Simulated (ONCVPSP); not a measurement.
## Varying the ONCV potential for fermium (Fm)

Base potential:

* Element: Fm
* Generator: ONCVPSP 4.0.1
* Type: optimised norm-conserving Vanderbilt (ONCV)
* Functional: PBE
* Relativity: fully relativistic
* Frozen core: [Xe] 4f14 5d10
* Valence charge: 22
* Reference configuration: 5f12 6s2 6p6 7s2
* Partial waves: 6s+7s: rc 1.95 bohr, ncon 3, nbas 8, qcut 6.3 1/bohr, 2 projectors; 6p: rc 2.40 bohr, ncon 5, nbas 10, qcut 5.7 1/bohr, 3 projectors, debl 1.1 Ha; d scattering state at 0.15 Ha: rc 1.90 bohr, ncon 3, nbas 6, qcut 5.9 1/bohr, 1 projector; 5f: rc 1.15 bohr, ncon 4, nbas 8, qcut 12.5 1/bohr, 2 projectors, debl 1.2 Ha
* Local potential: polynomial inside 0.95 bohr (lpopt 3, dvloc0 3 Ha)
* Core correction: Teter function, fcfact 4, rcfact 1.65

Open shells are filled in proportion to 2j + 1.

In the d channel the program set the typed energies aside and used 0.050 Ha (j = l + 1/2; the other j can differ).

Cutoffs, loose and tight: the cutoffs (Ha) at which the residual kinetic energy of the hardest occupied pseudo-wave falls to 1 and 0.1 mHa per electron. They do not see the model core or the augmentation charge, which bear on the density cutoff. Test errors are all-electron minus pseudo excitation energies from the reference, over the configurations 5f12 6s2 6p6 7s1; 5f12 6s2 6p6 7s0; 5f11 6s2 6p6 7s0; 5f12 6s1 6p6 7s2. A dash means not determined; rows that change the core or the reference have their own tests.

A true bound ghost makes a file unfit for plane-wave use even where its test errors are small: the radial tests pick states by their node count and pass the ghost by.

```csv
change,outcome,"cutoff, loose","cutoff, tight",bound ghosts,GHOST(+) flags above zero,largest test error (meV)
base,"generated, projector energies reset by the program",71 Ha,94 Ha,s,"p3/2, d5/2, p1/2, d3/2",-35
"core correction Teter function, fcfact 4, rcfact 0.98","generated, projector energies reset by the program",71 Ha,94 Ha,s,"p3/2, d5/2, p1/2, d3/2",-11
"core correction Teter function, fcfact 4, rcfact 1.06","generated, projector energies reset by the program",71 Ha,94 Ha,s,"p3/2, d5/2, p1/2, d3/2",-11
"core correction Teter function, fcfact 4, rcfact 1.2","generated, projector energies reset by the program",71 Ha,94 Ha,s,"p3/2, d5/2, p1/2, d3/2",-13
"core correction Teter function, fcfact 4, rcfact 1.34","generated, projector energies reset by the program",71 Ha,94 Ha,s,"p3/2, d5/2, p1/2, d3/2",-16
"core correction Teter function, fcfact 4, rcfact 1.48","generated, projector energies reset by the program",71 Ha,94 Ha,s,"p3/2, d5/2, p1/2, d3/2",-23
"core correction Teter function, fcfact 4, rcfact 1.54","generated, projector energies reset by the program",71 Ha,94 Ha,s,"p3/2, d5/2, p1/2, d3/2",-27
"core correction Teter function, fcfact 4, rcfact 1.7","generated, projector energies reset by the program",71 Ha,94 Ha,s,"p3/2, d5/2, p1/2, d3/2",-40
"core correction Teter function, fcfact 4, rcfact 1.78","generated, projector energies reset by the program",71 Ha,94 Ha,s,"p3/2, d5/2, p1/2, d3/2",-51
"core correction Teter function, fcfact 4, rcfact 2.04","generated, projector energies reset by the program",71 Ha,94 Ha,s,"p3/2, d5/2, p1/2, d3/2",-227
```

**Question.** What comes out with this change to the base: core correction Teter function, fcfact 4, rcfact 1.9?

**Answer.** outcome: generated, projector energies reset by the program; cutoff, loose: 71 Ha; cutoff, tight: 94 Ha; bound ghosts: s; GHOST(+) flags above zero: p3/2, d5/2, p1/2, d3/2; largest test error (meV): -112.

Reading the sweep of the rcfact (base included, trends over the rows without a ghost): Bound ghosts are found at 0.98, 1.06, 1.2, 1.34, 1.48, 1.54, 1.65, 1.7, 1.78, 1.9, 2.04. Every judged row has one, so this setting neither creates nor removes them.

Cost: 11 timed runs behind this took 10 to 12 s of wall time each (median 11 s), on one thread (processor not recorded).
